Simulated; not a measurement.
The numbers below are computed, except where a source is named.
Species: the einsteinium ion Es4+. Configuration: [Rn] 5f9. Level of theory: Dirac Kohn-Sham, LB94 model potential, spin-unpolarised, spherical densities, finite nucleus; open shells fill j = l - 1/2 first; Fermi nuclear charge, rms radius 5.85 fm (estimated from 0.836 A^(1/3) + 0.57 fm) (a radial shooting solver on a logarithmic mesh with Libxc functionals).

Normalised radial functions P(r) = r R(r) (large component), r in bohr:

```
   r/bohr * 5d3/2, o 6p3/2 (the largest magnitude, 1.32, reaches the edge; | marks zero, & curves that meet)
0.0005062                             &
0.0006805                             &
0.0009077                             &
  0.00122                             &
 0.001628                             &
 0.002188                             &
 0.002919                             &
 0.003924                             &
 0.005234                             *o
 0.007037                             *o
 0.009385                             *o
  0.01262                             |*o
  0.01683                             |* o
  0.02263                             | * o
  0.03018                             |   &
  0.04057                             |  o   *
  0.05412                             o         *
  0.07276                          o  |          *
  0.09704                        o    |         *
   0.1305                          o  | *
    0.174                    *        | o
    0.234             *               |      o
    0.312                   *         |   o
   0.4195                        o    |       *
   0.5595                   o         |                        *
   0.7523                          o  |                          *
    1.003                             |          o      *
    1.349                             |      *           o
    1.799                             | *              o
    2.419                             *        o
    3.226                             *  o
    4.338                             &
```

5d3/2: eigenvalue -195.19 eV, 2 radial nodes at r = 0.138, 0.372 bohr, <r> = 0.738 bohr, 90 % of the charge inside 1.07 bohr. 6p3/2: eigenvalue -70.992 eV, 4 radial nodes at r = 0.0567, 0.158, 0.359, 0.797 bohr, <r> = 1.59 bohr, 90 % of the charge inside 2.27 bohr.

Cost: the calculation behind this took 0.25 s (wall time) on one thread (processor not recorded).
